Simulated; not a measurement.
Values are calculated unless marked as measured or tabulated.
Q: These are the eigenvalues of the occupied orbitals of an atom or ion with whole-number occupations (eV). Level of theory: scalar-relativistic Kohn-Sham, PBEsol, spin-polarised, spherical densities, point nucleus (a radial shooting solver on a logarithmic mesh with Libxc functionals).

orbital  eigenvalue
1s up     -166563.9
1s down   -166563.7
2s up     -33082.26
2s down   -33082.18
2p up     -25675.40
2p down   -25675.33
3s up     -8776.060
3s down   -8775.976
3p up     -6785.632
3p down   -6785.548
3d up     -5458.387
3d down   -5458.306
4s up     -2478.583
4s down   -2478.473
4p up     -1834.264
4p down   -1834.142
4d up     -1328.581
4d down   -1328.447
4f up     -837.3817
4f down   -837.2489
5s up     -661.6929
5s down   -661.4725
5p up     -451.2870
5p down   -451.0343
5d up     -272.5364
5d down   -272.1630
6s up     -169.0689
6p up     -115.0112
6p down   -114.0292
5f up     -108.3104
5f down   -107.6906
6f up      -37.6457

Which element is it, and in what charge state? The configuration may be excited. Open shells, if any, are filled with parallel spins first.

A: Z = 106, seaborgium, charge +6: Sg6+ in [Xe] 4f14 5d10 5f14 6s1 6p6 6f1. The list shows which subshells hold electrons but not how many an open one holds; the 1s level, -6121.1 hartree, gives Z - s = 110.6 by -(Z - s)^2/2, which with screening and relativity narrows Z to a few neighbours, and the depths of the outer levels then fix element, charge and occupations together.

The calculation behind this took 0.43 s (wall time) on one thread (processor not recorded).
